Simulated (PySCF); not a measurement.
Several orderings of computed values.

Species are written as SMILES; each is one conformer at its optimised geometry, gas phase, non-relativistic unless stated. Electronic properties by PySCF.

Dipoles, sizes and rotational constants follow the conformer. The torsions of the flexible species, by atom-mapped SMILES:
- `[CH3:1][CH:2]=[C:3]=[CH:4][CH2:5][NH2:6]`: C3–C4–C5–N6 -111°, H–N6–C5–C4 -58°, H–N6–C5–C4 61°
- `[CH3:1][CH:2]([CH3:3])[CH2:4][C:5]#[N:6]`: C1–C2–C4–C5 -62°
- `[NH2:1][CH2:2][CH2:3][CH:4]1[CH:5]=[CH:6]1`: N1–C2–C3–C4 -177°, C2–C3–C4–C5 -89°, H–N1–C2–C3 180°, H–N1–C2–C3 -62°
- `[CH2:1]=[CH:2][CH2:3][N:4]1[CH2:5][CH2:6]1`: C1–C2–C3–N4 130°, C2–C3–N4–C5 -155°
- `[N:1]#[C:2][CH2:3][c:4]1[cH:5][cH:6][cH:7][cH:8][cH:9]1`: C2–C3–C4–C5 -89°

Question: Rank by electronic spatial extent ⟨r²⟩ about the centre of nuclear charge, lowest first (PBE0/def2-SVPD at GFN2-xTB geometries).
A. `C#Cc1ncccc1C`
B. `CC#Cc1ccccn1`
C. `CC#Cc1cccnc1`
D. `N#CCC(C)C`
E. `NCC=C=CC`
F. `NCCC1C=C1`

Answer: D (698 bohr²), F (765 bohr²), E (916 bohr²), A (1116 bohr²), B (1495 bohr²), C (1508 bohr²).

Q: Give the two extremes of that set in Å².

A: `CC(C)CC#N`: 195 Å²; `CC#Cc1cccnc1`: 422 Å².

Question: Rank by lowest singlet excitation, highest first (TDDFT PBE0/def2-SVPD at GFN2-xTB geometries).
A. `Cc1ccccc1C#N`
B. `CC=C=CCN`
C. `CC#CC1=CC=CC=N1`
D. `C(C=C)N1CC1`
E. `CC(C)CC#N`
F. `N#CCc1ccccc1`

Answer: E (7.88 eV), D (5.91 eV), B (5.62 eV), F (5.47 eV), A (5.08 eV), C (4.66 eV).

Question: Rank by static isotropic polarisability, lowest first (PBE0/def2-SVPD at GFN2-xTB geometries).
A. `CC#CC1=CC=CC=N1`
B. `N#CCC1=CC=CC=C1`
C. `c1cccc(C#N)c1C`
D. `CC(C)CC#N`
E. `C#Cc1ncccc1C`

Answer: D (63.7 au), B (91.6 au), C (95.3 au), E (99.4 au), A (104.3 au).

Q: Give the two extremes of that set as polarisability volumes in Å³.

A: `CC(C)CC#N`: 9.44 Å³; `CC#Cc1ccccn1`: 15.46 Å³.

Question: Rank by lowest triplet excitation (Tamm–Dancoff), lowest first (TDA PBE0/def2-SVPD at GFN2-xTB geometries).
A. `NCCC1C=C1`
B. `N#CCc1ccccc1`
C. `C=CCN1CC1`
D. `C#Cc1ncccc1C`
E. `CC(C)CC#N`
F. `Cc1ccccc1C#N`

Answer: D (3.52 eV), F (3.73 eV), A (4.00 eV), B (4.12 eV), C (4.49 eV), E (6.47 eV).

Q: Give the two extremes of that set in kJ/mol.

A: `C#Cc1ncccc1C`: 339 kJ/mol; `CC(C)CC#N`: 624 kJ/mol.

Question: Rank by HOMO–LUMO gap, lowest first (PBE0/def2-SVPD at GFN2-xTB geometries).
A. `C1=CC1CCN`
B. `N#CCc1ccccc1`
C. `C=CCN1CC1`
D. `CC(C)CC#N`
E. `CC1=CC=CC=C1C#N`
F. `C#Cc1ncccc1C`

Answer: F (5.71 eV), E (6.07 eV), A (6.71 eV), B (6.92 eV), C (7.09 eV), D (9.57 eV).

Q: By how much do the two ends of that ranking differ?

A: By 3.86 eV, between `CC(C)CC#N` and `C#Cc1ncccc1C`.

Question: Rank by HOMO energy, highest first (PBE0/def2-SVPD at GFN2-xTB geometries).
A. `C=CCN1CC1`
B. `C#Cc1ncccc1C`
C. `CC(C)CC#N`
D. `N#CCc1ccccc1`
E. `CC=C=CCN`

Answer: E (-6.67 eV), A (-6.82 eV), B (-7.07 eV), D (-7.64 eV), C (-9.22 eV).

Q: Give the two extremes of that set in hartree.

A: `CC(C)CC#N`: -0.339 Eh; `CC=C=CCN`: -0.245 Eh.

Run times: 9 timed runs behind this (TDDFT PBE0/def2-SVPD; inputs of 15 to 16 atoms) took 22 to 68 s of wall time each (median 49 s), on one thread of Arm Neoverse N1 or Arm Neoverse V2 (where recorded). Some hosts were shared with other jobs.
